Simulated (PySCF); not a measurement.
O2Si (SMILES O=[Si]=O), singlet, at a GFN2-xTB geometry.

Here is a job for PySCF.
```python
from pyscf import gto, scf, dft, solvent

mol = gto.Mole()
mol.atom = '''
    O    -0.000000   -0.000000   -1.491084
    Si    0.000000    0.000000    0.000000
    O     0.000000    0.000000    1.491084
'''
mol.basis = 'def2-svp'
mol.charge = 0
mol.spin = 0
mol.verbose = 4
mol.build()

mf = dft.RKS(mol)
mf.xc = 'm062x'
mf = mf.PCM()
mf.with_solvent.method = 'IEF-PCM'
mf.with_solvent.eps = 46.826
mf.kernel()
```

Task: What does this run give for the number of basis functions, Mulliken (on the basis functions themselves) charges in atom order, HOMO-LUMO gap, dipole moment, nuclear repulsion energy?

Result: 
```yaml
number_of_basis_functions: 46
Mulliken (on the basis functions themselves) charges in atom order: O1 -0.46, Si2 0.91, O3 -0.46
HOMO-LUMO gap: 9.43 eV
dipole_moment: 0.00 D
nuclear_repulsion_energy: 90.8529 Eh
```
